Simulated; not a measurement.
Gas-phase electronic energies from the program, PBE0-D4/def2-TZVP geometries. CCSD(T)/CBS is the MP2 limit (def2-TZVPP, def2-QZVPP) plus CCSD(T) − MP2 in def2-TZVPP, frozen cores. This one scheme is used for every species. Functionals use def2-TZVPP. One conformer a species, not always the lowest.

`BOB1CO1` + H₂O → `OB1CO1` + `BO`  (formal hydrolysis of a B–O bond)

```tsv
level	ΔE (kJ/mol)
LDA (SPW92)	-37.9
CCSD/CBS(def2)	-21.1
```

Problem. What does CCSD(T)/CBS give? (Best estimate.)

Solution. Computed: -21.8 kJ/mol. The listed levels differ from it by -16.1, 0.7 kJ/mol.

Problem. What do rigid-rotor, harmonic-oscillator terms from PBE0-D4/def2-TZVP frequencies (298.15 K, 1 bar) make of the CCSD(T)/CBS value? (An estimate is asked.)

Solution. The program gave: ΔZPE = +7.4 kJ/mol, ΔH = -18.6 kJ/mol, ΔS = -9 J/(mol·K), ΔG = -16.0 kJ/mol. Modes under 50 cm⁻¹ make the entropy rough.

Largest T1 diagnostic among the species: 0.015.

Leaving LDA and LC-ωPBE aside and taking each functional with its dispersion term where it has one, the values, not all of them listed here, spread over 9.6 kJ/mol, from PBE-D4 to BHLYP-D4. From BLYP to BHLYP (50 % exact exchange), in def2-TZVPP and without D4, ΔE moves by +6.6 kJ/mol.

CCSD(T)/CBS has its own doubt, a few kJ/mol and more with outer-core shells, so smaller differences from it don't rank the levels.

Wall-clock times of runs on species here (3 to 9 atoms): PBE0-D4/def2-TZVPP single point (4 runs), 0.2 to 2.3 s each; PBE0-D4/def2-TZVP vibrational analysis (4 runs), 0.8 s to 1.8 min each. They ran on 2 threads of Arm Neoverse V1 or Intel Xeon at 2.6 GHz (where recorded). Some hosts were shared with other jobs. The program was a development build.
